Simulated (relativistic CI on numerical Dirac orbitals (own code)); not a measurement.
Forbidden lines of Rf XVI

Method of calculation: Dirac-Coulomb-Breit CI, separate exchange-only KLI orbitals for each configuration, model QED, unscaled Slater integrals (own radial code, finite nucleus).

CI space (outside the closed core [Xe] 4f14): 5d¹⁰5f⁸6s²6p, 5d¹⁰5f⁹6s², 5d¹⁰5f⁸6s²6d, 5d¹⁰5f¹⁰6p, 5d¹⁰5f¹⁰6s, 5d¹⁰5f⁸6s²7s, 5d¹⁰5f⁹6s7s, 5d¹⁰5f⁸6s²7p, 5d⁹5f¹⁰6s². The list is cut by size and lacks configurations that can hold low levels.

| λ vac (nm) | Lower | Upper | Type | A (s⁻¹) | gf | Branching (%) |
| --- | --- | --- | --- | --- | --- | --- |
| 201.46 | 5d¹⁰5f⁸6s²6p ⁸D°11/2 [1] | 5d¹⁰5f⁸6s²6p ⁶G°9/2 [27] | M1 | 6.27e+02 | 3.81e-06 | 72.7 |
| 211.67 | 5d¹⁰5f⁸6s²6p ⁸D°11/2 [1] | 5d¹⁰5f⁸6s²6p ⁴H°13/2 [23] | M1 | 2.64e+02 | 2.48e-06 | 40.8 |
| 219.82 | 5d¹⁰5f⁸6s²6p ⁶G°13/2 [2] | 5d¹⁰5f⁸6s²6p ⁴I°15/2 [32] | M1 | 7.69e+01 | 8.92e-07 | 81.0 |
| 236.49 | 5d¹⁰5f⁸6s²6p ⁶D°7/2 [3] | 5d¹⁰5f⁸6s²6p ⁴H°7/2 [29] | M1 | 6.74e+01 | 4.52e-07 | 18.2 |
| 257.24 | 5d¹⁰5f⁸6s²6p ⁶G°13/2 [2] | 5d¹⁰5f⁸6s²6p ⁴H°13/2 [23] | M1 | 3.48e+02 | 4.83e-06 | 53.7 |
| 260.99 | 5d¹⁰5f⁸6s²6p ⁶G°13/2 [2] | 5d¹⁰5f⁸6s²6p ⁶I°11/2 [22] | M1 | 6.41e+01 | 7.86e-07 | 24.7 |
| 279.69 | 5d¹⁰5f⁸6s²6p ⁶D°7/2 [3] | 5d¹⁰5f⁸6s²6p ⁶P°7/2 [19] | M1 | 5.07e+02 | 4.75e-06 | 64.0 |
| 291.88 | 5d¹⁰5f⁸6s²6p ⁸D°11/2 [1] | 5d¹⁰5f⁸6s²6p ⁸D°11/2 [13] | M1 | 5.91e+02 | 9.06e-06 | 71.3 |
| 292.45 | 5d¹⁰5f⁸6s²6p ⁴F°9/2 [5] | 5d¹⁰5f⁸6s²6p ⁶G°9/2 [27] | M1 | 1.11e+02 | 1.43e-06 | 12.9 |
| 300.87 | 5d¹⁰5f⁸6s²6p ⁴F°9/2 [5] | 5d¹⁰5f⁸6s²6p ⁴F°9/2 [26] | M1 | 1.51e+02 | 2.05e-06 | 23.3 |
| 307.94 | 5d¹⁰5f⁸6s²6p ⁸F°9/2 [4] | 5d¹⁰5f⁸6s²6p ⁶P°7/2 [19] | M1 | 2.48e+02 | 2.83e-06 | 31.4 |
| 316.04 | 5d¹⁰5f⁸6s²6p ⁸G°5/2 [6] | 5d¹⁰5f⁸6s²6p ⁴H°7/2 [29] | M1 | 9.32e+01 | 1.12e-06 | 25.1 |
| 341.83 | 5d¹⁰5f⁸6s²6p ⁸F°9/2 [4] | 5d¹⁰5f⁸6s²6p ⁴I°9/2 [17] | M1 | 1.12e+02 | 1.97e-06 | 38.1 |
| 348.61 | 5d¹⁰5f⁸6s²6p ⁸G°5/2 [6] | 5d¹⁰5f⁸6s²6p ⁸F°3/2 [25] | M1 | 6.35e+02 | 4.63e-06 | 67.9 |
| 358.40 | 5d¹⁰5f⁸6s²6p ⁶D°7/2 [3] | 5d¹⁰5f⁸6s²6p ⁸F°7/2 [16] | M1 | 7.60e+01 | 1.17e-06 | 11.4 |
| 375.89 | 5d¹⁰5f⁸6s²6p ⁶G°13/2 [2] | 5d¹⁰5f⁸6s²6p ⁴L°13/2 [15] | M1 | 2.82e+02 | 8.35e-06 | 95.8 |
| 382.98 | 5d¹⁰5f⁸6s²6p ⁸G°7/2 [11] | 5d¹⁰5f⁸6s²6p ⁴G°5/2 [31] | M1 | 5.41e+02 | 7.13e-06 | 77.7 |
| 386.25 | 5d¹⁰5f⁸6s²6p ⁶G°13/2 [2] | 5d¹⁰5f⁸6s²6p ⁸D°11/2 [13] | M1 | 1.63e+02 | 4.39e-06 | 19.7 |
| 390.50 | 5d¹⁰5f⁸6s²6p ⁴F°9/2 [5] | 5d¹⁰5f⁸6s²6p ⁴I°9/2 [17] | M1 | 9.90e+01 | 2.26e-06 | 33.6 |
| 402.76 | 5d¹⁰5f⁸6s²6p ⁶G°11/2 [8] | 5d¹⁰5f⁸6s²6p ⁴F°9/2 [26] | M1 | 3.94e+02 | 9.57e-06 | 60.7 |
| 406.14 | 5d¹⁰5f⁸6s²6p ⁸F°9/2 [4] | 5d¹⁰5f⁸6s²6p ⁸F°7/2 [16] | M1 | 3.27e+02 | 6.47e-06 | 49.0 |
| 419.25 | 5d¹⁰5f⁸6s²6p ⁸D°11/2 [1] | 5d¹⁰5f⁸6s²6p ⁶G°11/2 [8] | M1 | 4.34e+01 | 1.37e-06 | 25.8 |
| 428.38 | 5d¹⁰5f⁸6s²6p ⁸G°7/2 [11] | 5d¹⁰5f⁸6s²6p ⁴H°7/2 [29] | M1 | 1.16e+02 | 2.55e-06 | 31.2 |
| 437.96 | 5d¹⁰5f⁸6s²6p ⁶G°11/2 [8] | 5d¹⁰5f⁸6s²6p ⁶I°11/2 [22] | M1 | 1.30e+02 | 4.49e-06 | 50.1 |
| 471.26 | 5d¹⁰5f⁸6s²6p ⁸G°7/2 [11] | 5d¹⁰5f⁸6s²6p ⁴F°9/2 [26] | M1 | 7.97e+01 | 2.65e-06 | 12.3 |
| 476.73 | 5d¹⁰5f⁸6s²6p ⁴F°9/2 [5] | 5d¹⁰5f⁸6s²6p ⁸F°7/2 [16] | M1 | 2.16e+02 | 5.90e-06 | 32.4 |
| 579.35 | 5d¹⁰5f⁸6s²6p ⁴L°13/2 [15] | 5d¹⁰5f⁸6s²6p ⁴I°13/2 [30] | M1 | 1.01e+02 | 7.13e-06 | 78.6 |
| 645.92 | 5d¹⁰5f⁸6s²6p ⁶G°13/2 [2] | 5d¹⁰5f⁸6s²6p ⁶G°11/2 [8] | M1 | 8.93e+01 | 6.70e-06 | 53.1 |
| 847.55 | 5d¹⁰5f⁸6s²6p ⁸D°11/2 [1] | 5d¹⁰5f⁸6s²6p ⁸F°9/2 [4] | M1 | 6.66e+01 | 7.17e-06 | 97.7 |
| 939.51 | 5d¹⁰5f⁸6s²6p ⁶D°7/2 [3] | 5d¹⁰5f⁸6s²6p ⁸G°5/2 [6] | M1 | 8.06e+01 | 6.40e-06 | 100.0 |

Terms are leading LS components. Brackets give the number of a level in order of energy, since labels repeat. The list gives strong lines, with weight on those to low levels, among the lowest 400 of 9467 levels, so that lines to higher ones, which can be the strongest, are missing. Levels whose partners in the same complex of configurations lie outside the list can be far off, and so can their lines. Rates are taken at the computed energies, electric ones in the length gauge.

At this charge energies of transitions that change n are usually good to better than 1 %, and those within a shell (Δn = 0) to a few per cent. Terms inside the open d or f shell come out 10 to 20 % too wide with unscaled integrals. Levels and lines within the n = 5 or 6 shells can be off by up to 10 % or somewhat more, and those that change n by about 2 %, since core polarisation is missing.

LS names give the leading component of a level, which can be under half, so a name can repeat, a term be missing and a line seem to break the LS rules.

The calculation behind this took 20 s (wall time) on one thread (processor not recorded).
